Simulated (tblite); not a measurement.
HO3S, charge -1, singlet, geometry from GFN2-xTB (a state made from the parent by changing its charge); IPEA1-xTB in tblite 0.6.0.

Here is a job for tblite.
```
$ tblite run mol.xyz --method ipea1 --charge -1 --spin 0 --json tblite.json --no-restart

# file mol.xyz
5

O     -0.30337657     1.37094129     0.14916757
S     -0.22682072    -0.02602722    -0.35122204
O     -0.98528832    -0.96344190     0.49967529
O      1.51716200    -0.40113072    -0.00777511
H      1.80115449     0.36548603     0.49101065
```

Predict the main parts of the log of this tblite run.


```
xTB calculator
 | screened Coulomb repulsion
 | Coulomb electrostatics
 |  * isotropic Klopman-Ohno-Mataga-Nishimoto electrostatics
 |  * onsite third-order electrostatics
 | DFT-D3(BJ) dispersion correction

halogen bonding energy    0.0000000000000E+00 Eh
repulsion energy          7.0739493322217E-02 Eh
dispersion energy        -1.1388377990150E-03 Eh
number of electrons       2.6000000000000E+01 e
integral cutoff           4.0000000000000E+01 bohr

------------------------------------------------------------
  cycle        total energy    energy error   density error
------------------------------------------------------------
      1     -18.32800624845  -1.8397607E+01   6.7296202E-01
      2     -18.45250373345  -1.2449749E-01   3.7792572E-01
      3     -18.52543828730  -7.2934554E-02   3.1699463E-01
      4     -18.67789457502  -1.5245629E-01   2.2133570E-02
      5     -18.67890870402  -1.0141290E-03   1.4393189E-02
      6     -18.67928138952  -3.7268551E-04   5.2718354E-03
      7     -18.67933066750  -4.9277974E-05   2.1008792E-03
      8     -18.67933336256  -2.6950584E-06   1.6054996E-03
      9     -18.67933960025  -6.2376984E-06   1.1938590E-04
     10     -18.67933964271  -4.2458737E-08   7.5674661E-06
------------------------------------------------------------

electronic energy        -1.8748940298237E+01 Eh
total energy             -1.8679339642714E+01 Eh

Post processing:
 | Mayer-Wiberg bond orders

[Info] JSON dump of results written to 'tblite.json'
```
